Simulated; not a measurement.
The numbers below are computed, except where a source is named.
All-electron atom: neutral copernicium in [Rn] 5f13 6d8 7s2 7p3 (a chosen configuration; the ground configuration is not known). Code: a radial shooting solver on a logarithmic mesh with Libxc functionals. Model: Dirac Kohn-Sham, PBEsol, spin-unpolarised, spherical densities, finite nucleus; open shells fill j = l - 1/2 first; Fermi nuclear charge, rms radius 6.07 fm (estimated from 0.836 A^(1/3) + 0.57 fm).

Radial electron density D(r) = 4 pi r^2 rho(r):

```
   r/bohr * D(r) (the largest magnitude, 229, reaches the edge; | marks zero)
 0.001187 |                    *
 0.001404 |                       *
 0.001648 |                           *
 0.001949 |                               *
 0.002288 |                                   *
 0.002685 |                                      *
 0.003176 |                                          *
 0.003727 |                                             *
 0.004409 |                                               *
 0.005173 |                                                *
 0.006071 |                                                *
 0.007182 |                                               *
 0.008428 |                                             *
  0.00997 |                                          *
   0.0117 |                                        *
  0.01373 |                                        *
  0.01624 |                                         *
  0.01906 |                                            *
  0.02255 |                                                 *
  0.02646 |                                                    *
  0.03105 |                                                      *
  0.03673 |                                                    *
   0.0431 |                                                *
  0.05099 |                                             *
  0.05983 |                                             *
  0.07021 |                                                 *
  0.08306 |                                                      *
  0.09747 |                                                     *
   0.1144 |                                               *
   0.1353 |                                        *
   0.1588 |                                      *
   0.1878 |                                         *
   0.2204 |                                          *
   0.2587 |                                    *
    0.306 |                         *
   0.3591 |                  *
   0.4248 |                 *
   0.4985 |                 *
    0.585 |               *
    0.692 |           *
    0.812 |        *
   0.9606 |      *
    1.127 |    *
    1.323 |   *
    1.565 |  *
    1.836 | *
    2.172 |*
    2.549 |*
    2.992 *
    3.539 *
    4.153 *
    4.912 *
    5.765 *
    6.765 *
    8.003 *
    9.391 *
    11.11 *
    13.04 *
```

D(r) has 5 maxima, at r = 0.00556, 0.0308, 0.0893, 0.210, 0.479 bohr, and minima at 0.0134, 0.0539, 0.154, 0.418 bohr, inside which lie 2.25, 10.52, 30.33, 63.89 electrons.

Timing: the run behind this took 0.23 s (wall time) on one thread (processor not recorded).
